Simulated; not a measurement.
Reactions of H₅O₂PSi, SMILES `O[SiH2]OP`.

Computed with an electronic-structure code on PBE0-D4/def2-TZVP structures; ΔE is electronic, products minus reactants. CBS: MP2 limit from def2 TZ/QZ plus the TZ coupled-cluster correction, frozen cores. This one scheme is used for every species. Functionals use def2-TZVPP. For As, Ge outer-core shells are correlated without core-valence functions, which leaves a few kJ/mol of doubt a bond. Scalar relativity is left out up to krypton. Each species was taken in one conformer, which may not be the lowest.

```tsv
reaction	ωB97X-V (kcal/mol)	CCSD(T)/CBS(def2) (kcal/mol)
`O[SiH2]OP` + `N=C(F)F` → `FC(F)=NP` + `O[SiH2]O`	2.7	2.6
`O[SiH2]OP` + `[OH][GeH2][OH]` → `[SiH3]OP` + `[OH][GeH]([OH])[OH]`	13.0	13.6
`O[SiH2]OP` + H₂S → `PS` + `O[SiH2]O`	-3.8	-4.7
`O[SiH2]OP` + H–F → `F[SiH2]OP` + H₂O	-10.5	-10.3
`O[SiH2]OP` + H₂ → `[SiH3]OP` + H₂O	21.8	21.7
`O[SiH2]OP` + `N#C[SiH3]` → `N#C[SiH2]P` + `O[SiH2]O`	-7.6	-8.7
`O[SiH2]OP` + `C[SiH2]C` → `C[SiH2]O` + `C[SiH2]OP`	3.1	3.2
`O[SiH2]OP` + CH₄ → `C[SiH2]OP` + H₂O	26.5	25.8
`O[SiH2]OP` + `O[SiH](O)C[SiH2]F` → `O[SiH2]C[SiH](O)O` + `F[SiH2]OP`	0.7	0.5
`O[SiH2]OP` + `O[AsH2]` → `PO[AsH2]` + `O[SiH2]O`	0.4	-0.1
```

Largest T1 diagnostic: 0.014, for `N#C[SiH2]P`.

Wall-clock times of runs on species here: PBE0-D4/def2-TZVP vibrational analysis (20 runs), 0.15 s to 2.1 min each. They ran on 2 to 4 threads of various AMD EPYC and Arm Neoverse processors (where recorded). Some shared hosts; development build.
